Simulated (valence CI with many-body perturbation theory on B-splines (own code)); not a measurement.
**Sensitivity of CI+MBPT for Rg⁴⁶⁺**

Computed by valence CI with perturbative core correlation (CI+MBPT): five valence electrons over a frozen Dirac-Fock core [Kr] 4d10 4f14, radial functions for each j: 6 s, 6 p, 5 d, 3 f, 1 g, with the one-electron correlation potential Σ1, the two-electron term Σ2, the three-electron term Σ3, Breit, model QED; selected CI, second order for the rest, scaled by the run's own slope (own B-spline code, finite nucleus).

The last digits are not significant, and no measured levels were compared; by estimate large intervals hold to a few tenths of a per cent, small ones and those within an open d or f shell to about a per cent. The list stops below the first excitations out of the core. The start configuration was taken from a lighter ion of the sequence.

The reference run has the lowest level (5s^2 5p1/2^2 5p3/2) J=3/2 and an ionisation energy of 1912.28 eV. Its largest variational space holds 10000 state functions.

Levels are named by their leading jj configuration (3d3/2^4 stands for four electrons in 3d with j = 3/2), which in mixed levels can hold well under half, so a name can repeat and another be missing.

Changed runs:
A. highest l in the core sums 6 → 5
B. orbitals per symmetry with explicit Σ2 and valence Breit (the others get mean screening factors) 5 → 1
C. Breit term on → off; QED terms on → off
D. start configuration 5s2 5p3 → 5s2 5p4 (bad on purpose)

Excitation energies of the reference run in cm⁻¹, and shifts in cm⁻¹:

| Level | Reference | A | B | C |
| --- | --- | --- | --- | --- |
| (5s^2 5p1/2^2 5d3/2) J=3/2 | 1342620 | -155 | +141 | +5938 |
| (5s^2 5p1/2^2 5d5/2) J=5/2 | 1733950 | -119 | +158 | +9951 |
| (5s^2 5p1/2 5p3/2^2) J=3/2 | 1989750 | +280 | +341 | +21872 |
| (5s^2 5p1/2 5p3/2^2) J=5/2 | 2024510 | +274 | +349 | +22049 |
| (5s^2 5p1/2 5p3/2^2) J=1/2 | 2073490 | +258 | +356 | +21731 |
| (5s 5p1/2^2 5p3/2^2) J=5/2 | 2881970 | +356 | +302 | +23257 |
| Ionisation energy (eV) | 1912.28 | +0.11 | +0.14 | +2.08 |

Run D: It gave no result: the electrons of core and valence do not add up to the charge. The program said: "core and valence hold 66 electrons, the ion has 65".

Run times: 4 of the runs behind this needed 63 to 78 s of wall time each, on one thread of Intel Xeon Platinum 8375C (Ice Lake). The hosts were shared with other jobs, which can slow a run.
